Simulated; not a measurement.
Se3+, configuration [Ar] 3d10 4p1 4d2 (not the ground configuration). Method: scalar-relativistic Kohn-Sham, RPBE, spin-polarised, spherical densities, finite nucleus; open shells are filled with parallel spins first; Fermi nuclear charge, rms radius 4.14 fm; computed with a radial shooting solver on a logarithmic mesh with Libxc functionals.

Normalised radial functions P(r) = r R(r), r in bohr:

```
   r/bohr * 3s down, o 3p up (the largest magnitude, 1.39, reaches the edge; | marks zero, & curves that meet)
 0.002911                             o  *
 0.004378                             o   *
 0.006637                             o    *
 0.009981                             |o     *
  0.01501                             | o     *
  0.02257                             |  o     *
  0.03394                             |     o*
  0.05104                             | *       o
  0.07676                      *      |            o
   0.1164              *              |             o
    0.175                 *           |      o
   0.2631                    o        |    *
   0.3957    o                        |                        *
    0.595   o                         |                          *
   0.8948              o              |             *
    1.346                         o   |  *
     2.04                             &
    3.068                             &
    4.613                             &
    6.937                             &
```

3s down: eigenvalue -259.07 eV, 2 radial nodes at r = 0.0568, 0.239 bohr, <r> = 0.573 bohr, 90 % of the charge inside 0.854 bohr. 3p up: eigenvalue -198.66 eV, 1 radial node at r = 0.214 bohr, <r> = 0.588 bohr, 90 % of the charge inside 0.899 bohr.

Run time: the run behind this took 0.15 s of wall time on one thread (processor not recorded).
